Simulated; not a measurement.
Total energies of WN(NMe2)3 (C6H18N4W) from the program at ωB97X-V/def2-TZVP, gas phase (1 Eh = 27.2114 eV = 2625.5 kJ/mol). The reference geometry is relaxed at PBE-D4/def2-SVP.

```
                state   geometry  energy (Eh)
     charge 0 singlet  reference   -525.64918
     charge 1 doublet  reference   -525.36644
    charge -1 doublet  reference   -525.60537
free W atom (quintet)          –    -66.86818
free N atom (quartet)          –    -54.58629
free C atom (triplet)          –    -37.84659
free H atom (doublet)          –     -0.50049
```

In the def2 sets W takes a core potential; there is no spin–orbit coupling. Single mean-field runs in def2-TZVP are fitted with def2-universal-jkfit.

Task: Work out the vertical ionisation energy to the doublet.

Result: E(charge 1 doublet) − E(charge 0 singlet) = -525.36644 − (-525.64918) = 0.28274 Eh = 7.69 eV. For comparison, −ε of the highest occupied level is 8.16 eV at this level, 0.47 eV more.

Task: Work out the vertical electron affinity, to the doublet.

Result: E(charge 0 singlet) − E(charge -1 doublet) = -525.64918 − (-525.60537) = -0.04381 Eh = -1.19 eV; negative, so the extra electron isn't bound. The basis lacks diffuse functions, which makes affinities too small.

Task: Give the fundamental gap IE − EA, the Mulliken electronegativity (IE + EA)/2 and the hardness (IE − EA)/2.

Result: From the values in Eh: IE − EA = 0.28274 − (-0.04381) = 0.32655 Eh = 8.89 eV; (IE + EA)/2 = 3.25 eV; (IE − EA)/2 = 4.44 eV. The HOMO–LUMO gap of the same run is 9.99 eV, 1.10 eV larger than the fundamental gap.

Task: What is the binding energy per atom against free atoms?

Result: Atoms: 1 × (-66.86818) + 4 × (-54.58629) + 6 × (-37.84659) + 18 × (-0.50049) = -521.30170 Eh. Binding: -521.30170 − (-525.64918) = 4.34748 Eh = 118.30 eV, or 4.08 eV for each of 29 atoms (no zero-point energy, no counterpoise term).

The restricted singlet is unstable towards broken spin symmetry in Hartree–Fock (as tested in another run); at ωB97X-V/def2-TZVP this wasn't settled. At ωB97X-V/def2-TZVP the charge 1 doublet is spin-contaminated (final ⟨S²⟩ up to 0.84, 0.75 for a pure state). At ωB97X-V/def2-TZVP the highest occupied level of the charge -1 doublet lies above zero (up to 0.54 eV). By energy differences it is unbound by 1.19 eV (vertical, to the charge 0 singlet, at ωB97X-V/def2-TZVP) and held by the finite basis.

Cost: 3 timed runs behind this (wB97X-V/def2-TZVP single point; inputs of 29 atoms) took 6 to 16 s of wall time each, on one NVIDIA H100 GPU, with 2 threads of AMD EPYC 7R13. Launch command: `dft run in.yaml --threads 2 --pin off --events-out ev --progress --plain --max-ram 20480MiB --backend cuda --devices 0, --max-vram 18GiB`. The hosts and some GPUs were shared, and the program was a development build.
